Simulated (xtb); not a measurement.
Cl3Zr (SMILES [Cl][Zr+]([Cl])[Cl]), charge +1, singlet, geometry from GFN2-xTB (such geometries of metal compounds can be far from the true shape) (the multiplicity is a formal guess).

The xtb input:
```
$ xtb mol.xyz --gfn 0 --chrg 1 --json

# file mol.xyz
4

Zr     0.15875433     0.51056675     0.33588799
Cl     1.74782318    -0.70230034    -0.68954777
Cl    -0.90135597    -1.20484652     1.32645771
Cl    -1.22000682     0.70581332    -1.42723463
```

Problem. What does this run give for the partial charges in atom order, total energy, HOMO-LUMO gap?

Solution. 
partial charges in atom order: Zr1 1.22, Cl2 -0.07, Cl3 -0.07, Cl4 -0.07
total energy: -12.889456 Ha
HOMO-LUMO gap: 4.29 eV
